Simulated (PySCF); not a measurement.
Electric field gradients and quadrupole coupling constants

Species: C₅H₈O₄Si.
Atom-mapped SMILES: `[CH3:1][O:2][SiH:3]([C:4]#[C:5][C:6](=[O:7])[OH:8])[O:9][CH3:10]` (hydrogens: H11, H12, H13 on C1; H14 on Si3; H15 on O8; H16, H17, H18 on C10)

Structure used (GFN2-xTB), in Å, numbered top down from 1:
```
atom  x, y, z in Å
C1    -2.5204   -1.7208    0.6735
O2    -2.1131   -0.3912    0.7571
Si3   -1.1433    0.4047   -0.2491
C4     0.5562   -0.3754   -0.3432
C5     1.6650   -0.8518   -0.3825
C6     2.9585   -1.4805   -0.4432
O7     3.1412   -2.6516   -0.6506
O8     3.9502   -0.6012   -0.2394
O9    -1.0930    1.8320    0.4930
C10   -0.3230    2.9387    0.1430
H11   -3.1407   -1.9359    1.5438
H12   -3.1024   -1.8928   -0.2350
H13   -1.6593   -2.3931    0.6655
H14   -1.6288    0.4637   -1.6300
H15    4.8078   -1.0526   -0.2815
H16   -0.4163    3.6797    0.9372
H17   -0.6752    3.3708   -0.7968
H18    0.7276    2.6637    0.0267
```

Field gradients from the PBE0/pcSseg-1 density (PySCF, non-relativistic), principal values in atomic units, ordered |Vxx| ≤ |Vyy| ≤ |Vzz|:

| atom | Vxx | Vyy | Vzz |
| --- | --- | --- | --- |
| O2 | -0.4686 | -1.2090 | 1.6776 |
| O7 | 0.6877 | 0.9310 | -1.6187 |
| O8 | -0.4379 | -1.2101 | 1.6480 |
| O9 | -0.4664 | -1.2136 | 1.6801 |

Find the asymmetry η = (Vxx − Vyy)/Vzz and the couplings χ = eQV/h (234.96 MHz × Q in barn × V in au), with Q(17O) = −0.0256 b.

```csv
atom,environment,nucleus,η,χzz (MHz),χxx (MHz),χyy (MHz)
O2,silyl ether oxygen,17O,0.44,-10.09,2.82,7.27
O7,acid carbonyl oxygen,17O,0.15,9.74,-4.14,-5.60
O8,acid hydroxyl oxygen,17O,0.47,-9.91,2.63,7.28
O9,silyl ether oxygen,17O,0.44,-10.11,2.81,7.30
```

What is Vzz at O7 in SI units (1 au = 9.71736 × 10²¹ V/m²)?

-1.6187 au = -15.729 × 10²¹ V/m².

And the gradient at the other heavy atoms, for which no coupling is worked out here?

```csv
atom,environment,Vzz (au),η
C1,methoxy carbon,0.428,0.05
Si3,oxygen-bound silicon,-0.344,0.56
C4,alkyne carbon,-0.411,0.45
C5,alkyne carbon,-0.289,0.31
C6,carboxylic acid carbon,0.326,0.96
C10,methoxy carbon,0.425,0.05
```

What couplings would deuterons (Q(2H) = 0.00286 b) have in place of the hydrogens, at this geometry?

| atom | bonded to | bond length (Å) | Vzz (au) | η | χzz (kHz) |
| --- | --- | --- | --- | --- | --- |
| H11 | C1 | 1.090 | 0.3016 | 0.07 | 203 |
| H12 | C1 | 1.093 | 0.2964 | 0.08 | 199 |
| H13 | C1 | 1.093 | 0.2941 | 0.09 | 198 |
| H14 | Si3 | 1.465 | 0.1544 | 0.02 | 104 |
| H15 | O8 | 0.970 | 0.4343 | 0.10 | 292 |
| H16 | C10 | 1.090 | 0.3017 | 0.07 | 203 |
| H17 | C10 | 1.093 | 0.2965 | 0.08 | 199 |
| H18 | C10 | 1.092 | 0.2943 | 0.09 | 198 |

One conformer (not necessarily the lowest) at the GFN2-xTB geometry, without solvent, vibrations or thermal averaging. GFN2-xTB bond lengths can be off by several hundredths of an ångström, more for odd bonds, and the gradients follow them. The small basis limits the accuracy of the gradients.

These values come from a run that also computed NMR shieldings. On one thread, Arm Neoverse V2 (aarch64), no GPU, shared host with 32 logical CPUs at a one-minute load of 23, this took 52 s (with the writing of density and orbital grids) and 0.95 GiB of memory at its peak.
